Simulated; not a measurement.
Problem. Coherent X-ray form factor from a spherical all-electron density. Method: Dirac Kohn-Sham, PBE, spin-unpolarised, spherical densities, finite nucleus; Fermi nuclear charge, rms radius of each element as measured or else 0.836 A^(1/3) + 0.57 fm; computed with a radial shooting solver on a logarithmic mesh with Libxc functionals.

| sin(theta)/lambda (1/angstrom) | f0 (electrons) |
|---|---|
| 0.05 | 72.683 |
| 0.1 | 71.750 |
| 0.15 | 70.255 |
| 0.2 | 68.277 |
| 0.25 | 65.919 |
| 0.3 | 63.288 |
| 0.4 | 57.636 |
| 0.5 | 52.035 |
| 0.6 | 46.923 |
| 0.8 | 38.610 |
| 1 | 32.339 |
| 1.25 | 26.265 |
| 1.5 | 21.668 |
| 2 | 16.164 |

The species is in the configuration that NIST lists as its ground one. Which atom or ion scatters so?

Solution. The radon ion Rn13+, [Xe] 4f14 5d5. Extrapolating in s^2 from the first two rows gives f0(0) = 73.0, near the electron count 73; among species with that count, the fall with angle is slower the higher Z, and the table is that of Z = 86; from so few rows the species is fixed only to a neighbour or two.

Timing: the calculation behind this took 0.16 s of wall time on one thread (processor not recorded).
